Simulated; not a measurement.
H3Al2, SMILES `[AlH-][AlH2]` (charge -1, multiplicity 1).

Z-matrix (Å, degrees):
```
Al
H 1 1.6415
H 1 1.6419 2 105.09
Al 1 2.5930 2 122.09 3 144.77
H 4 1.6545 1 110.67 2 109.98
```
Charge -1, spin multiplicity 1.

Task: Give the natural occupations of the active orbitals, the CASSCF energy and the corrected energy for the program with frozen-core fic-MRCISD+Q@CASSCF(2e,2o)/aug-cc-pVTZ // B3LYP-D3(BJ)/def2-TZVPD.

Result: 
```yaml
natural_occupations: 1.85, 0.15
CASSCF energy: -485.5696 Ha
corrected_energy: -485.7767 Ha
weight_of_the_reference: 0.885
```
